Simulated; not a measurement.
Reaction (redistribution): `Cl[BH][ZnH]` + `FC([SiH3])S` → `F[CH]([SiH3])[ZnH]` + `SBCl`

Gas-phase electronic energies from the program, PBE0-D4/def2-TZVP geometries. CCSD(T)/CBS adds triple-zeta CCSD(T) − MP2 to the extrapolated MP2 energy (def2 sets, frozen cores). This one scheme is used for every species. Functionals use def2-TZVPP. B3LYP here is the variant with VWN-RPA as its local correlation; programs differ in this. HSE06 is defined as in plane-wave codes. Scalar relativity is left out up to krypton. Each species was taken in one conformer, which may not be the lowest.

`Cl[BH][ZnH]`:

```xyz
5

Cl   -0.620   -0.368   -2.080
B     0.426   -0.022   -0.716
Zn   -0.381    0.091    1.199
H     1.573    0.127   -1.026
H    -0.998    0.172    2.623
```

`FC([SiH3])S`:

```xyz
9

F     0.524    1.758   -0.623
C    -0.265    0.613   -0.616
Si   -0.104   -0.272    1.057
S     0.112   -0.475   -1.986
H    -1.299    0.928   -0.795
H    -1.143   -1.329    1.130
H    -0.284    0.699    2.166
H     1.251   -0.876    1.123
H     1.208   -1.046   -1.455
```

`F[CH]([SiH3])[ZnH]`:

```xyz
9

F    -0.253    0.275    1.919
C    -0.382   -0.295    0.630
Si   -0.309    1.047   -0.682
Zn    1.020   -1.674    0.430
H    -1.368   -0.777    0.588
H     1.026    1.702   -0.690
H    -0.510    0.363   -1.992
H    -1.351    2.096   -0.508
H     2.126   -2.737    0.305
```

`SBCl`:

Z-matrix (Å, degrees):
```
B
S 1 1.779
Cl 1 1.745 2 118.6
H 1 1.189 2 122.1 3 180.0
H 2 1.343 1 96.0 3 -180.0
```

```csv
level,ΔE (kcal/mol),difference from CCSD(T)/CBS
LDA (SPW92),-29.6,-0.7
PBE-D4,-29.1,-0.2
revPBE-D4,-28.9,0.0
BLYP-D4,-29.1,-0.2
r2SCAN-D4,-30.3,-1.4
B97M-V,-30.8,-1.9
PBE0-D4,-29.1,-0.2
B3LYP-D4,-29.2,-0.3
r2SCAN0-D4,-30.0,-1.1
HSE06-D4,-29.1,-0.2
CAM-B3LYP-D4,-29.2,-0.3
ωB97X-V,-28.3,0.6
ωB97M-V,-28.6,0.3
B2PLYP,-29.8,-0.9
PBE-QIDH,-29.8,-0.9
PBE,-29.1,-0.2
revPBE,-28.9,0.0
BLYP,-29.2,-0.3
r2SCAN,-30.3,-1.4
PBE0,-29.1,-0.2
B3LYP,-29.3,-0.4
r2SCANh,-30.2,-1.3
r2SCAN0,-30.0,-1.1
HSE06,-29.2,-0.3
BHLYP,-29.1,-0.2
CAM-B3LYP,-29.2,-0.3
LC-ωPBE,-29.2,-0.3
RPA@PBE/def2-TZVPP,-28.4,0.5
HF/def2-SVP,-30.5,-1.6
CCSD/def2-SVP,-31.3,-2.4
CCSD(T)/def2-SVP,-31.4,-2.5
HF/def2-TZVPP,-28.0,0.9
MP2/def2-TZVPP,-30.8,-1.9
CCSD/def2-TZVPP,-29.1,-0.2
CCSD(T)/def2-TZVPP,-29.3,-0.4
HF/def2-QZVPP,-27.9,1.0
SCS-MP2/def2-QZVPP,-29.5,-0.6
HF/CBS(def2),-27.9,1.0
MP2/CBS(def2),-30.4,-1.5
CCSD/CBS(def2),-28.7,0.2
CCSD(T)/CBS,-28.9,0
```

Largest T1 diagnostic among the species: 0.015.

At CCSD(T), def2-SVP lies −2.5 kcal/mol from the extrapolated value and def2-TZVPP −0.4 kcal/mol. In def2-TZVPP, CCSD(T) changes the Hartree–Fock value by −1.2 kcal/mol (the triples alone add −0.2 kcal/mol) and MP2 changes it by −2.8 kcal/mol.

CCSD(T)/CBS has its own doubt, a few kJ/mol, so smaller differences from it don't rank the levels.

Wall-clock times of runs on species here (5 to 9 atoms): HSE06-D4/def2-TZVPP single point, 1.5 s on 2 threads; BLYP-D4/def2-TZVPP single point (4 runs), 1.2 to 2.7 s each on 2 to 4 threads; CAM-B3LYP-D4/def2-TZVPP single point (4 runs), 1.4 to 6 s each on 2 to 4 threads; wB97X-V/def2-TZVPP single point (4 runs), 3.2 to 11 s each on 2 to 4 threads; PBE0-D4/def2-TZVP relaxation (4 runs), 7 to 35 s each on 2 to 4 threads; CCSD(T)/def2-QZVPP single point, 5.5 min on 2 threads. They ran on Arm Neoverse V1 or Arm Neoverse V2 (where recorded). Some hosts were shared, so the times are rough. The program was a development build.
